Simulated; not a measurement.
Ideal-gas functions of `N[SiH2][SeH]` at 298.15 K and 1 bar, from a frequency run at PBE0-D4/def2-TZVP.

Molar mass 126.09 g/mol, point group C1 (symmetry number 1), electronic degeneracy 1, moments of inertia 28.961, 223.473, 240.139 u Å². Harmonic wavenumbers (cm⁻¹, unscaled): 133, 209, 237, 375, 433, 464, 630, 763, 858, 881, 909, 926, 1584, 2236, 2248, 2441, 3599, 3692.

Use S(trans) = R[1.5 ln M + 2.5 ln T − 1.1517]; rotational temperatures θ = 24.2544 K / I; S(rot) = R[ln(√π/σ · √(T³/θAθBθC)) + 1.5]; for each mode x = 1.438777 ν̃/T, S = R[x/(eˣ − 1) − ln(1 − e⁻ˣ)] and H = RT x/(eˣ − 1); 1 cm⁻¹ = 0.0119627 kJ/mol; R = 8.31446 J/(mol·K).

Problem. By hand: the entropy, in J/(mol·K).

Solution. Translation 169.2. Rotation: θ = 0.8375, 0.1085, 0.101 K, giving 107.8. Vibration, mode by mode: 12.14, 8.59, 7.64, 4.43, 3.55, 3.16, 1.68, 1.00, 0.69, 0.63, 0.56, 0.53, 0.03, 0.00, 0.00, 0.00, 0.00, 0.00, in all 44.6. Electronic 0.0. Sum 321.6 J/(mol·K).

Problem. By hand: H − E and G − E in kJ/mol, counted from the electronic energy.

Solution. Zero-point energy ½ × 22618 × 0.0119627 = 135.3; thermal vibration 8.0; translation, rotation and pV give 4 RT = 9.9. H − E = 153.2 kJ/mol, and G − E = 153.2 − 298.15 × 321.6/1000 = 57.3 kJ/mol.

Vibration gives 14 % of the entropy, 12.1 J/(mol·K) of it from the mode under 150 cm⁻¹: soft modes count most, and the harmonic formula is weakest for them. The sum counts one conformer and one mirror image; others add a mixing term.

Wall times of runs on this molecule (8 atoms): PBE0-D4/def2-TZVP relaxation, 92 s; PBE0-D4/def2-TZVP vibrational analysis, 2 min. They ran on 2 threads of Arm Neoverse V1. The hosts were shared, and the program was a development build.
